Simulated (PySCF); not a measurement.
**C4ClF3N: g tensor and hyperfine couplings**

Compound: C₄ClF₃N (doublet state).
Cartesian coordinates in Å at the GFN2-xTB level; atoms count from 1:
```
atom  x, y, z in Å
N1     3.016    1.543    0.584
C2     2.134    0.869    0.314
C3     1.062    0.005   -0.029
Cl4    1.659   -1.541   -0.692
C5    -0.185    0.301    0.121
C6    -1.564   -0.165   -0.038
F7    -2.216   -0.214    1.129
F8    -1.619   -1.411   -0.559
F9    -2.273    0.619   -0.856
```

The hyperfine couplings belong to this conformer and change with its torsions.

Identity: `N#C/C(Cl)=[C]/C(F)(F)F` [radical].

Computed with PySCF, UKS B3LYP, pcH-1 on C Cl F N, non-relativistic, mean-field spin-orbit, GIAO. Isolated species at its GFN2-xTB geometry, gas phase. The geometry wasn't refined by DFT: couplings that depend on bond lengths, twists or pyramidal angles can differ widely from those at the functional's own minimum. Stability of the SCF solution: not tested.

| Item | Value |
| --- | --- |
| g1, g2, g3 | 1.99818, 2.00300, 2.00500 |
| g_iso | 2.00206 |
| Form of g | rhombic: the two nearest values differ by 29 % of g3 − g1 |
| ⟨S²⟩ | 0.7625 (exact 0.7500) |
| HOMO–LUMO gap, α and β orbitals | 6.03, 3.77 eV |

Hyperfine couplings atom by atom, in G; T1 to T3 are the principal values of the dipolar part (MHz turned into gauss with g_iso; 10 G = 1 mT):

```csv
atom,isotope,a_iso,of which spin–orbit,T1,T2,T3,Mulliken spin population
N1,14N,-0.1,0.0,-1.2,0.2,0.9,-0.02
C2,13C,16.7,0.0,-1.2,-0.2,1.4,0.03
C3,13C,3.8,0.0,-6.3,0.5,5.9,-0.14
Cl4,35Cl,3.7,0.5,-10.0,-8.4,18.3,0.11
C5,13C,101.9,-0.2,-30.2,-21.0,51.2,0.99
C6,13C,0.7,0.0,-1.6,-1.4,3.0,-0.01
F7,19F,2.0,0.0,-5.8,-2.2,8.0,0.00
F8,19F,37.6,0.3,-34.9,-32.3,67.2,0.04
F9,19F,1.8,0.0,-5.7,-2.2,7.9,0.00
```

Largest spin populations (Mulliken): C5 (+0.99), C3 (-0.14) and Cl4 (+0.11). C5 is the only atom above +0.15.

Axes: g1 points within 13° of the C5–C6 bond and g2 points within 13° of the C3–Cl4 bond.

Under fast tumbling the dipolar parts average out, and these isotropic splittings remain: 3 × 19F (F7/F8/F9, I = 1/2, 4 lines) with 1.38 mT and 1 × 35Cl (Cl4, I = 3/2, 4 lines) with 0.37 mT.

Nuclei that the bonding pattern makes equivalent are averaged, as if the motion that swaps them (rotation, inversion, ring flip) were fast. The three 19F nuclei of mean +38.6 MHz run from 5.0 to 105.3 MHz in the frozen geometry.

Main isotope only: 35Cl (natural samples also hold 24 % 37Cl, magnetic too, which adds its own pattern).

The 13C coupling of C5 (285.6 MHz) shows only in satellite lines or after enrichment, since that isotope makes up about 1.07 % of natural carbon.

The PySCF run behind this (9 atoms in its input) took 64 s of wall time on one thread of Arm Neoverse V1, with a peak memory of 0.8 GiB. The host was shared with other jobs, which can slow a run.
